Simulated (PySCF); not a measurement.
# C5H8O2: calculation and literature

Geometry:
```csv
atom,x (Å),y (Å),z (Å)
C1,3.245,0.263,-0.023
C2,1.977,0.611,-0.187
C3,0.877,-0.319,0.152
O4,1.010,-1.435,0.588
O5,-0.311,0.247,-0.093
C6,-1.465,-0.544,0.191
C7,-2.697,0.272,-0.152
H8,4.060,0.924,-0.263
H9,3.491,-0.713,0.362
H10,1.671,1.573,-0.569
H11,-1.416,-1.466,-0.399
H12,-1.451,-0.822,1.251
H13,-3.591,-0.309,0.059
H14,-2.717,1.184,0.438
H15,-2.686,0.541,-1.205
```

Published estimates (parent shift plus substituent increments) and measurements: δ ¹⁷O O4 338.1; O5 163.2 ppm (measured; solution, CH3CN, 313 K; J.-C. Zhuo, Molecules 4 (1999) 320).
δ ¹³C C1 130.3; C2 129.6 ppm (estimated from measurements, as parent shift plus tabulated substituent increment; solution, not stated per compound (mostly CDCl3 or CCl4); Pretsch, Buehlmann, Badertscher, Structure Determination of Organic Compounds, 4th ed. (2009)).

Computed data (PySCF 2.14.0 with density-fitted response routines): shieldings: GIAO PBE0/pcSseg-1, geometry: GFN2-xTB. One computed conformer, averaged over atoms made equivalent by symmetry, fast rotation or ring inversion, no solvent model, relativity neglected.

Question: What does the calculation give, and how does it compare?

Answer: 
Reference values: measured (solution, CH3CN, 313 K; J.-C. Zhuo, Molecules 4 (1999) 320).
```tsv
atoms	quantity	reference	computed	computed, scaled
O4	δ ¹⁷O vs H2O (external)	338.1	–	333.8
O5	δ ¹⁷O vs H2O (external)	163.2	–	163.6
```

Reference values: estimated from measurements, as parent shift plus tabulated substituent increment (solution, not stated per compound (mostly CDCl3 or CCl4); Pretsch, Buehlmann, Badertscher, Structure Determination of Organic Compounds, 4th ed. (2009)).
```json
{"atoms": "C1", "quantity": "δ ¹³C", "reference": "130.3", "computed": "140.2", "computed, scaled": "134.5"}
{"atoms": "C2", "quantity": "δ ¹³C", "reference": "129.6", "computed": "136.7", "computed, scaled": "131.0"}
```

Computed shifts are σ(ref) − σ with the named reference compound (TMS for H and C) calculated as an isolated molecule at the same level. The measured values may be among those fitted. Empirical linear scaling, fitted to shifts measured mostly in CDCl3 for H and C (δ vs TMS): ¹³C: δ = 179.97 − 0.974σ (rms 2.1 ppm, 958 shifts, 2.3 ppm with the 13 outliers that the fit left out); ¹⁷O: δ = 266.70 − 0.911σ (rms 10.7 ppm, 155 shifts, 12.2 ppm with the 3 outliers that the fit left out vs liquid water, solution or neat liquid). Occasional misses reach two or three times the rms, and more in compound classes unlike the fitted ones.

Question: How far are the unscaled ¹³C shifts from the references?

Answer: Mean signed difference +8.50 ppm, mean absolute 8.50 ppm over 2 comparisons; the largest is +9.9 ppm at C1 (β carbon of a C=C–C=O unit).

The PBE0/pcSseg-1 NMR shielding run behind this (15 atoms in its input) needed 14 s of wall time on one thread (processor not recorded).
